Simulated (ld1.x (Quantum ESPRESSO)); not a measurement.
## Tb (Z = 65): RRKJ pseudisation with LDA (PZ), scalar-relativistic reference atom.

The input file (ld1.x (Quantum ESPRESSO) 7.5):

```
&input
   title='Tb', zed=65., rel=1, dft='PZ', iswitch=3,
   config='[Xe] 4f9 5d0 6s0 6p0',
   nld=4, rlderiv=2.35, eminld=-7.0, emaxld=5.0, deld=0.02
 /
 &inputp
   pseudotype=2, tm=.false., lloc=-2, rcloc=1.25,
   nlcc=.false.,
   file_pseudopw='Tb.UPF', file_wfcaegen='ae.wfc', file_wfcncgen='nc.wfc', file_beta='beta', file_chi='chi'
 /
4
5S  1  0   2.00   0.00  1.90  1.90  0.0
5P  2  1   6.00   0.00  1.40  1.40  0.0
5D  3  2   0.00   0.00  2.15  2.15  0.0
4F  4  3   9.00   0.00  0.80  0.80  0.0
 &test
   configts(1)='4f9 5s2 5p6 5d0 6s0 6p0'
 /
```

Command:

```bash
ld1.x < Tb.in > Tb.out
```

Resulting log (shortened: banner, matrices, multipoles, cross overlaps and the repeated all-electron block are left out):

```
[... start of the log left out ...]
     s(3S/3S) =  1.000000  <r> =   0.2396  <r2> =    0.0656  r(max) =   0.2205
     s(3P/3P) =  1.000000  <r> =   0.2383  <r2> =    0.0658  r(max) =   0.2150
     s(4S/4S) =  1.000000  <r> =   0.5418  <r2> =    0.3315  r(max) =   0.5031
     s(4P/4P) =  1.000000  <r> =   0.5741  <r2> =    0.3751  r(max) =   0.5289
     s(3D/3D) =  1.000000  <r> =   0.2166  <r2> =    0.0551  r(max) =   0.1761
     s(5S/5S) =  1.000000  <r> =   1.3241  <r2> =    1.9745  r(max) =   1.1772
     s(5P/5P) =  1.000000  <r> =   1.5610  <r2> =    2.7689  r(max) =   1.3507
     s(4D/4D) =  1.000000  <r> =   0.6243  <r2> =    0.4527  r(max) =   0.5491
     s(4F/4F) =  1.000000  <r> =   0.8922  <r2> =    1.0794  r(max) =   0.5561
     s(5D/5D) =  1.000000  <r> =   2.4534  <r2> =    7.0324  r(max) =   1.9652
     s(6S/6S) =  1.000000  <r> =   3.3783  <r2> =   12.7682  r(max) =   3.0438
     s(6P/6P) =  1.000000  <r> =   4.1875  <r2> =   19.6952  r(max) =   3.7645

     ------------------------ End of All-electron run ------------------------

     --------------------- Generating NC pseudopotential ---------------------

      Generating local potential from pseudized AE potential:
      Matching radius rcloc =   1.2500
      Enforcing V''(0)=0 (lloc=-2)

      Local pseudo, rcloc= 1.253 Estimated cut-off energy=    20.20 Ry

      Wfc   5S  rcut= 1.917  Estimated cut-off energy=       36.23 Ry
      This function has    0 nodes for 0 < r <    1.917

      Wfc   5P  rcut= 1.385  Estimated cut-off energy=       90.81 Ry
     l=   1 Node at 0.34580257
      This function has    1 nodes for 0 < r <    1.385

 %%%%%%%%%%%%%%%%%%%%%%%%%%%%%%%%%%%%%%%%%%%%%%%%%%%%%%%%%%%%%%%%%%%%%%%%%%%%%%
     Error in routine compute_phi (1):
     phi has nodes before r_c
 %%%%%%%%%%%%%%%%%%%%%%%%%%%%%%%%%%%%%%%%%%%%%%%%%%%%%%%%%%%%%%%%%%%%%%%%%%%%%%

     stopping ...
```

The run stopped because the RRKJ expansion in Bessel functions gave a pseudo-wave with a node inside its radius.

The run took about 0.11 s on one core of a shared server CPU.
